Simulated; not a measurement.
CH$_{5}$GaOSn, relaxed with RKS PBE0-D4/def2-TZVP from a GFN2-xTB geometry. The force threshold is 0.005 eV/Å; the program also tests the step.

Total charge 0; spin multiplicity 1. Sn: def2 effective core potential. The bonds changed during the relaxation, so this is another structure than the one it started from.

Start:

```xyz
9

O     0.308    1.761    0.133
C     0.078    0.584    0.203
Ga   -0.525    0.367    2.183
Sn    0.348   -0.637   -1.677
H    -0.477    1.828    2.772
H    -0.947   -0.951    3.009
H    -1.105   -1.313   -2.209
H     0.950    0.333   -2.916
H     1.370   -1.970   -1.498
```

(1) By how much does the energy fall, and how many steps does the optimiser take? (Estimate.)

(2) Which bonds change most? (Estimate.)

(3) Give the relaxed structure. (Best estimate.)

Answers

(1) The program gave: 143.92 kJ/mol, in 86 steps, 3 of them rejected.

(2) Computed: Ga3–Sn4 from 4.082 to 2.631 Å; C2–Ga3 from 2.080 to 2.161 Å; O1–C2 from 1.202 to 1.122 Å; Ga3–H6 from 1.612 to 1.570 Å.

(3) Computed: 
```xyz
9

O     2.252    1.864    0.812
C     1.290    1.319    1.004
Ga   -0.543    0.187    1.174
Sn   -0.374   -0.828   -1.248
H    -1.498    1.415    1.393
H    -0.094   -0.709    2.382
H    -1.710   -1.848   -1.567
H    -0.361    0.370   -2.473
H     1.038   -1.771   -1.478
```

Wall times of runs on this molecule (9 atoms): PBE0-D4/def2-TZVP vibrational analysis, 73 s; PBE0-D4/def2-TZVP relaxation, 2.7 min. They ran on 4 threads of Intel Xeon 6975P-C. The hosts were shared, and the program was a development build.
